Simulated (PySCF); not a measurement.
**Ionising GeAt**

r²SCAN; Ge cc-pVDZ-PP with ECP10, At cc-pVDZ-PP with ECP60; scalar-relativistic core potentials (PySCF 2.14). Neutral (UKS): doublet (π ↑), Re = 2.634 Å, ωe = 214 cm⁻¹, De = 2.94 eV, HOMO -4.39 eV, LUMO -3.90 eV.

GeAt⁺ (UKS): singlet (closed shell), Re = 2.502 Å, ωe = 266 cm⁻¹. The energies at the minima are -557.09108 hartree for GeAt and -556.83048 for GeAt⁺.

(1) Work out the adiabatic ionisation energy, without and with harmonic zero-point energies (1 hartree = 27.2114 eV, 1 eV = 8065.5 cm⁻¹), and the change of the bond length.

Spin–orbit coupling is left out, which matters for elements this heavy, above all for dissociation energies. States were picked by a PBE0 search and need not be the measured ground states.

## Answers

(1) At r²SCAN: 0.26060 hartree = 7.091 eV between the minima; the zero-point term (266.0 − 214.0)/2 cm⁻¹ = +0.003 eV makes it 7.095 eV. Re changes by -13.2 pm against the neutral. The electron leaves a π orbital, and the shorter bond of the ion fits an antibonding orbital, or a change in how ionic the bond is.
